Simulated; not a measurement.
Ne III, configuration [He] 2p4 3s2 (not the ground configuration). Calculated with a radial shooting solver on a logarithmic mesh with Libxc functionals: scalar-relativistic Kohn-Sham, MS2 meta-GGA, spin-polarised, spherical densities, finite nucleus; open shells are filled with parallel spins first; meta-GGA in the generalised Kohn-Sham scheme; Fermi nuclear charge, rms radius 3.0055 fm.

Normalised radial functions P(r) = r R(r), r in bohr:

r          2p up    3s up  3s down
0.006326  0.0015   0.0367   0.0362
0.007978  0.0023   0.0455   0.0449
0.01006   0.0036   0.0561   0.0554
0.01269   0.0057   0.0688   0.0679
0.01613   0.0090   0.0844   0.0833
0.02034   0.0140   0.1018   0.1004
0.02565   0.0217   0.1213   0.1197
0.03235   0.0333   0.1423   0.1404
0.0408    0.0508   0.1636   0.1613
0.05145   0.0766   0.1829   0.1804
0.06489   0.1142   0.1970   0.1943
0.08183   0.1676   0.2013   0.1986
0.1032    0.2412   0.1901   0.1874
0.1312    0.3427   0.1554   0.1531
0.1654    0.4671   0.0942   0.0925
0.2086    0.6173   0.0033   0.0036
0.2631    0.7837  -0.1118  -0.1098
0.3318    0.9468  -0.2344  -0.2311
0.4185    1.0776  -0.3355  -0.3323
0.5278    1.1400  -0.3759  -0.3762
0.6656    1.1021  -0.3175  -0.3261
0.8394    0.9534  -0.1424  -0.1636
1.067     0.7123   0.1408   0.1047
1.346     0.4556   0.4383   0.3986
1.697     0.2402   0.6657   0.6401
2.14      0.1012   0.7397   0.7349
2.699     0.0341   0.6340   0.6460
3.404     0.0075   0.4132   0.4302
4.293     0.0010   0.1990   0.2118
5.413     0.0001   0.0675   0.0737
6.827     0.0000   0.0150   0.0168

2p up: eigenvalue -83.631 eV, 0 radial nodes, <r> = 0.721 bohr, 90 % of the charge inside 1.19 bohr. 3s up: eigenvalue -24.238 eV, 2 radial nodes at r = 0.210, 0.954 bohr, <r> = 2.33 bohr, 90 % of the charge inside 3.42 bohr. 3s down: eigenvalue -23.695 eV, 2 radial nodes at r = 0.210, 0.979 bohr, <r> = 2.38 bohr, 90 % of the charge inside 3.49 bohr.

Cost: the run behind this needed 0.18 s of wall time on one thread (processor not recorded).
